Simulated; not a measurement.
Consider the silylene formation by 1,1-elimination: `C[Si]([SiH3])(Cl)Cl` → `C[Si]Cl` + `[SiH3]Cl`.

Program: an electronic-structure code. Geometries: PBE0-D4/def2-TZVP. ΔE: electronic, gas phase. CCSD(T)/CBS adds triple-zeta CCSD(T) − MP2 to the extrapolated MP2 energy (def2 sets, frozen cores). This one scheme is used for every species.

`C[Si]([SiH3])(Cl)Cl`:

Cartesian coordinates in Å:
```
C -0.472 1.154 -1.255
Si -0.509 -0.437 -0.305
Si 0.985 -0.590 1.485
Cl -2.413 -0.713 0.435
Cl -0.100 -1.984 -1.604
H -0.712 1.993 -0.597
H 0.520 1.315 -1.684
H -1.203 1.125 -2.066
H 2.377 -0.437 0.985
H 0.830 -1.915 2.139
H 0.697 0.490 2.466
```

`C[Si]Cl`:

Cartesian coordinates in Å:
```
C -0.361 0.110 -0.468
Si 0.832 0.906 0.758
Cl 1.335 -0.810 1.846
H 0.150 -0.677 -1.036
H -0.769 0.844 -1.167
H -1.187 -0.373 0.067
```

`[SiH3]Cl`:

```xyz
5

Si   -0.003   -0.079    0.101
Cl    0.043    1.188   -1.514
H    -1.370   -0.066    0.671
H     0.978    0.399    1.102
H     0.352   -1.441   -0.360
```

```csv
level,ΔE (kJ/mol)
MP2/def2-TZVPP,210.6
CCSD/CBS(def2),198.0
```

What does CCSD(T)/CBS give? (Best estimate.)

The calculation gave: +202.2 kJ/mol. The listed levels differ from it by 8.4, -4.2 kJ/mol.

Largest T1 diagnostic among the species: 0.012.

Leaving LDA and LC-ωPBE aside and taking each functional with its dispersion term where it has one, the values, not all of them listed here, spread over 37.1 kJ/mol, from BLYP-D4 to r2SCAN0-D4. LDA lies +33.9 kJ/mol from PBE without D4. The D4 term adds +22.0 kJ/mol with B3LYP and +12.5 kJ/mol with PBE0; it sums over pairs of atoms, weighted by their polarisabilities, and B3LYP, whose exchange is more repulsive, gets the larger term.

B3LYP here is the variant with VWN-RPA as its local correlation; programs differ in this.

CCSD(T)/CBS has its own doubt, a few kJ/mol and more with outer-core shells, so smaller differences from it don't rank the levels.

Wall times of runs on species here (5 to 11 atoms): BLYP-D4/def2-TZVPP single point (3 runs), 0.9 to 2.7 s each; PBE0-D4/def2-TZVPP single point (3 runs), 1.1 to 4.7 s each; r2SCAN0-D4/def2-TZVPP single point (3 runs), 2.4 to 7.5 s each; CCSD(T)/def2-TZVPP single point (3 runs), 2.6 s to 3.5 min each; PBE0-D4/def2-TZVP relaxation (3 runs), 5.5 to 33 s each; PBE0-D4/def2-TZVP vibrational analysis (3 runs), 13 s to 3.2 min each. They ran on 2 to 4 threads (processor not recorded). The program was a development build.
